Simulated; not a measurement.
Ionisation ladder of polonium, from Po LXVII to Po LXXIX. Each ion is in the ground configuration listed by NIST, and IE = E(next ion) - E(this ion). Method: non-relativistic Kohn-Sham, TPSS, spin-polarised, spherical densities, point nucleus; open shells are filled with parallel spins first (spin-orbit coupling, left out, can overturn this in heavy ions); meta-GGA in the generalised Kohn-Sham scheme; relativity is left out, which matters for an element this heavy; computed with a radial shooting solver on a logarithmic mesh with Libxc functionals.

species,configuration,"IE, Delta-SCF (eV)",-e(HOMO) (eV),HOMO,"IE, NIST (eV)",kind,error (eV)
Po LXVII,[Ar],7651.4,7584.9,3p,7810,theory,-158.6
Po LXVIII,[Ne] 3s2 3p5,7783.5,7717.8,3p down,7950,theory,-166.5
Po LXIX,[Ne] 3s2 3p4,7912.9,7848.9,3p down,8100,theory,-187.1
Po LXX,[Ne] 3s2 3p3,8088.5,8020.6,3p up,8240,theory,-151.5
Po LXXI,[Ne] 3s2 3p2,8223.1,8156.1,3p up,9050,theory,-826.9
Po LXXII,[Ne] 3s2 3p1,8354.9,8289.7,3p up,9220,theory,-865.1
Po LXXIII,[Ne] 3s2,8628.9,8574.0,3s,9550,theory,-921.1
Po LXXIV,[Ne] 3s1,8768.8,8713.7,3s up,9710,theory,-941.2
Po LXXV,[Ne],20378,20200,2p,20670,theory,-291.6
Po LXXVI,[He] 2s2 2p5,20733,20556,2p down,21050,theory,-317.2
Po LXXVII,[He] 2s2 2p4,21077,20908,2p down,21470,theory,-392.7
Po LXXVIII,[He] 2s2 2p3,21556,21373,2p up,21860,theory,-303.7
Po LXXIX,[He] 2s2 2p2,21919,21739,2p up,24860,theory,-2940.9

Reference values: NIST Atomic Spectra Database (exp. = measured, semi-emp. = semi-empirical, theory = theoretical value adopted there). The ionisation energy per charge of the ion left behind rises most, in proportion, at Po LXXV ([Ne]), from 118.50 to 271.71 eV. Relativity is left out here, which matters for elements this heavy. Open shells are spherical and high-spin; term and fine-structure splittings are not resolved.

Cost: 14 timed runs behind this needed 0.04 to 0.08 s of wall time each (median 0.06 s), on one thread (processor not recorded).
